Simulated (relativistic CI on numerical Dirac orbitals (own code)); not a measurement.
# What each ingredient does to the levels of Bh75+

Base calculation: Dirac-Coulomb-Breit CI, orbitals from a KLI potential per configuration, model QED (radiative potential, 1s self-energy scaled to tabulated hydrogen-like ionisation energies), unscaled Slater integrals.

Configurations in the expansion (outside the closed core [Ar] 3d10): 4s2.4p2, 4s2.4p.4d, 4s.4p3, 4s2.4d2, 4s2.4p.4f, 4p4, 4s.4p2.4d, 4s2.4f2, 4s.4p2.4f, 4p2.4d2, 4s2.4d.4f, 4s.4p.4d2, 4p3.4d, 4p2.4f2, 4s.4p.4d.4f, 4p3.4f, 4s.4p.4f2, 4s2.4d.5s, 4s2.4p.5s, 4p2.4d.4f, 4s2.4f.5s, 4s2.4p.5p, 4s.4p.4d.5s, 4p3.5s, 4s2.4p.5d, 4s.4p2.5s, 4s.4p.4f.5s, 4s2.4p.5f, 4s2.4p.5g, 4p2.4d.5s, 4s.4p2.5p, 4s2.5s2, 4p2.4f.5s, 4s.4p2.5d, 4s2.4p.6s, 4s.4p2.5f. Levels of other configurations are missing.

Variants: (1) P86 correlation estimate; (2) Breit term removed; (3) one mean potential for all configurations. Shifts of the energy above 4s2.4p2 3P_0, in eV, for the lowest level and the first level of each name with at least 55 % of one term (blank where a level changes its place among those of its configuration and J or its character, or is not in the variant):

```
          Level     Base   Δ(1)    Δ(2)   Δ(3)
   4s2.4p2 3P_0     0.00   0.00    0.00   0.00
   4s2.4p2 3P_1   721.49   0.00   +7.04   0.00
   4s2.4p2 1D_2   728.24   0.00   +7.25   0.00
4s2.4p.4d 3F°_2   996.41  +0.20   +8.40  -0.21
 4s2.4p.4f 3G_3  1440.39  -0.17  +11.82  -0.65
   4s2.4p2 1S_0  1471.14   0.00  +13.80  -0.01
   4s.4p3 3P°_0  1653.88  +0.06   +8.94  -0.01
   4s.4p3 1D°_2  1670.60  +0.06   +9.51  -0.03
4s2.4p.4d 3P°_0  1750.34  +0.20  +14.83  -0.21
4s2.4p.4d 3F°_4  1864.04  +0.20  +17.64  -0.23
       4p4 3P_2  1864.25  +0.10   +4.46  -0.05
4s2.4p.4d 3D°_3  1893.40  +0.20  +17.50  -0.22
4s2.4p.4d 1P°_1  1899.47  +0.20  +17.19  -0.22
 4s.4p2.4d 5D_0  1899.76  +0.24   +9.29  -0.19
```

At this charge energies of transitions that change n are usually good to better than 1 %, and those within a shell (Δn = 0) to a few per cent.

Ionisation energy from the two ground configurations alone: base 6648.32 eV; P86 correlation estimate 6649.69 eV; Breit term removed 6663.01 eV. The NIST ASD value (theoretical) is 6650 eV.

LS names give the leading component of a level, which can be under half, so a name can repeat, a term be missing and a line seem to break the LS rules.

Time and hardware: 4 timed runs behind this took 1.8 to 3.2 s of wall time each, on one thread (processor not recorded).
